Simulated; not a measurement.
C₄H₁₄B₂, singlet, at a GFN2-xTB geometry; the program with R2SCAN/STO-3G.

Input for the program:
Input:
```yaml
crystal:
  periodic: [false, false, false]
  atoms:
    - {symbol: B, position_ang: [0.92298698, -0.01271964, -0.00072421]}
    - {symbol: B, position_ang: [-0.92298698, 0.01271964, 0.00072421]}
    - {symbol: H, position_ang: [0.01321611, 0.95939326, -0.00668840]}
    - {symbol: C, position_ang: [1.76717295, -0.01484870, 1.36197088]}
    - {symbol: H, position_ang: [2.40576527, -0.89396417, 1.43093355]}
    - {symbol: H, position_ang: [1.14819008, -0.00009016, 2.25586230]}
    - {symbol: H, position_ang: [2.42975092, 0.84721944, 1.41879491]}
    - {symbol: C, position_ang: [1.76477195, -0.03382487, -1.36474219]}
    - {symbol: H, position_ang: [2.40325262, -0.91382284, -1.42258707]}
    - {symbol: H, position_ang: [2.42723826, 0.82736077, -1.43472571]}
    - {symbol: H, position_ang: [1.14421571, -0.03150138, -2.25766101]}
    - {symbol: H, position_ang: [-0.01321611, -0.95939326, 0.00668840]}
    - {symbol: C, position_ang: [-1.76477195, 0.03382487, 1.36474219]}
    - {symbol: H, position_ang: [-2.42723826, -0.82736077, 1.43472571]}
    - {symbol: H, position_ang: [-2.40325262, 0.91382284, 1.42258707]}
    - {symbol: H, position_ang: [-1.14421571, 0.03150138, 2.25766101]}
    - {symbol: C, position_ang: [-1.76717295, 0.01484870, -1.36197088]}
    - {symbol: H, position_ang: [-2.42975092, -0.84721944, -1.41879491]}
    - {symbol: H, position_ang: [-1.14819008, 0.00009016, -2.25586230]}
    - {symbol: H, position_ang: [-2.40576527, 0.89396417, -1.43093355]}
basis:
  gaussian:
    orbitals: STO-3G
hamiltonian:
  xc: r2scan
accuracy: high
```

What the program printed (banner, timings and long lists left out):

```
Functional definition: r2SCAN
1000 factors; integrals over basis functions are off by at most 4.3e-9 eV
mean field evaluation 1: about -5657.9315 eV, gradient 1.3e1 eV
mean field evaluation 2: about -5658.0008 eV, gradient 1.2e1 eV
mean field evaluation 4: about -5658.4180 eV, gradient 2.0e-1 eV
mean field evaluation 8: about -5658.2142 eV, gradient 2.7e-4 eV
mean field evaluation 16: about -5658.2142 eV, gradient 8.5e-8 eV
mean field -5658.21422155 eV, -207.9355373665 hartree, gradient 8.5e-8 eV, S^2 0.000000; 0 other end points of the search recorded, 0 dependent functions left out
reference -5658.21422220 eV, -207.9355373904 hartree; 24, 24 occupied and 20, 20 virtual orbitals, 1000 factors
Total energy: -5658.21422220 eV, -207.9355373904 hartree
```
